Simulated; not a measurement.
The numbers below are computed, except where a source is named.
The uranium ion U2+, 90 electrons, occupied as [Rn] 5f4.

Code: a radial shooting solver on a logarithmic mesh with Libxc functionals. Model: scalar-relativistic Kohn-Sham, PBE, spin-polarised, spherical densities, finite nucleus; open shells are filled with parallel spins first (spin-orbit coupling, left out, can overturn this in heavy ions); Fermi nuclear charge, rms radius 5.8571 fm.

Energy parts (hartree):
total: -27960.8272
kinetic: 32835.9455
electron-nucleus: -70706.6615
Hartree: 10381.5293
exchange-correlation: -471.6405

Orbitals (lengths in bohr, moments of r in powers of bohr):
orbital	occ.	eigenvalue (hartree)	<r^4>
1s up	1	-4260.293	1.961e-07
1s down	1	-4260.293	1.961e-07
2s up	1	-796.9347	0.00002685
2s down	1	-796.9346	0.00002685
2p up	3	-662.6701	0.00002441
2p down	3	-662.6700	0.00002441
3s up	1	-201.4593	0.0009469
3s down	1	-201.4479	0.0009468
3p up	3	-164.1606	0.001128
3p down	3	-164.1487	0.001128
3d up	5	-131.6709	0.0008712
3d down	5	-131.6617	0.0008711
4s up	1	-51.56552	0.01915
4s down	1	-51.55797	0.01915
4p up	3	-39.37252	0.02658
4p down	3	-39.36632	0.02657
4d up	5	-27.05975	0.03346
4d down	5	-27.05303	0.03344
4f up	7	-14.00962	0.03878
4f down	7	-13.99868	0.03869
5s up	1	-11.70798	0.3490
5s down	1	-11.66950	0.3465
5p up	3	-7.95059	0.5782
5p down	3	-7.89787	0.5727
5d up	5	-3.98883	1.215
5d down	5	-3.91977	1.203
5f up	4	-0.51913	19.32
5f down	0	-0.44488	24.35
6s up	1	-2.16220	8.669
6s down	1	-2.08177	8.897
6p up	3	-1.27701	21.02
6p down	3	-1.21140	22.21

The highest occupied level is 5f up at -14.126 eV. The density falls to 0.001 e/bohr^3 at r = 3.83 bohr. Spin moment in Bohr magnetons: 4.

The calculation behind this took 0.36 s on one thread (processor not recorded).
